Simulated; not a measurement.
Reactions of B₂H₆OSi (`B[SiH](B)O`).

Gas-phase electronic energies from the program, PBE0-D4/def2-TZVP geometries. CBS: MP2 limit from def2 TZ/QZ plus the TZ coupled-cluster correction, frozen cores. This one scheme is used for every species, atoms too. Functionals use def2-TZVPP. Open shells (•) are unrestricted, without spin–orbit coupling. Spin–orbit coupling would lower the free atoms: a little for B, O, Si. One conformer a species, not always the lowest.

| reaction | PBE0-D4 (kJ/mol) | CCSD(T)/CBS(def2) (kJ/mol) |
| --- | --- | --- |
| `B[SiH](B)O` + `CN[SiH3]` → `BN(C)[SiH3]` + `B[SiH2]O` | -160 | -168 |
| `B[SiH](B)O` → 2 B• + 6 H• + O• + Si• | 3296 | 3300 |
| `B[SiH](B)O` + `BC=C` → `B/C=C/B` + `B[SiH2]O` | -25 | -30 |
| `B[SiH](B)O` → `BB` + `O[SiH]` | 153 | 142 |
| `B[SiH](B)O` + `C#CB[SiH2]C` → `B[SiH](B)[SiH2]C` + `C#CBO` | -107 | -98 |
| `B[SiH](B)O` + `CB(C)C=O` → `B[SiH](O)C=O` + `BB(C)C` | 2 | 2 |
| `B[SiH](B)O` + `CO[CH2][AlH][OH]` → `B[SiH](O)OC` + `B[CH2][AlH][OH]` | -266 | -280 |
| `B[SiH](B)O` + CH₃OH → `B[SiH](O)OC` + BH₃ | -108 | -125 |
| `B[SiH](B)O` + `NC(F)S` → `BNC(F)S` + `B[SiH2]O` | -150 | -157 |
| `B[SiH](B)O` + H–F → `B[SiH](O)F` + BH₃ | -146 | -163 |

Largest T1 diagnostic: 0.016, for `O[SiH]`.

Wall times of runs on species here (2 to 15 atoms): PBE0-D4/def2-TZVPP single point (23 runs), 0.15 to 8 s each; PBE0-D4/def2-TZVP vibrational analysis (18 runs), 1.2 s to 4.7 min each. They ran on 2 to 4 threads of various AMD EPYC, Arm Neoverse and Intel Xeon processors (where recorded). Some hosts were shared with other jobs. The program was a development build.
